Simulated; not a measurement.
The numbers below are computed, except where a source is named.
Ts I, configuration [Rn] 5f14 6d10 7s2 7p5 (a chosen configuration; the ground configuration is not known). Level of theory: scalar-relativistic Kohn-Sham, PBE, spin-polarised, spherical densities, finite nucleus; open shells are filled with parallel spins first (spin-orbit coupling, left out, can overturn this in heavy ions); Fermi nuclear charge, rms radius 6.13 fm (estimated from 0.836 A^(1/3) + 0.57 fm) (a radial shooting solver on a logarithmic mesh with Libxc functionals).

X-ray form factor f0, the Fourier transform of the density (f0(0) = 117):

sin(theta)/lambda (1/angstrom),f0 (electrons)
0.05,115.285
0.1,110.934
0.15,105.440
0.2,99.811
0.25,94.425
0.3,89.363
0.4,80.216
0.5,72.343
0.6,65.646
0.8,55.044
1,47.097
1.25,39.747
1.5,34.381
2,26.623

Run time: the run behind this took 0.36 s (wall time) on one thread (processor not recorded).
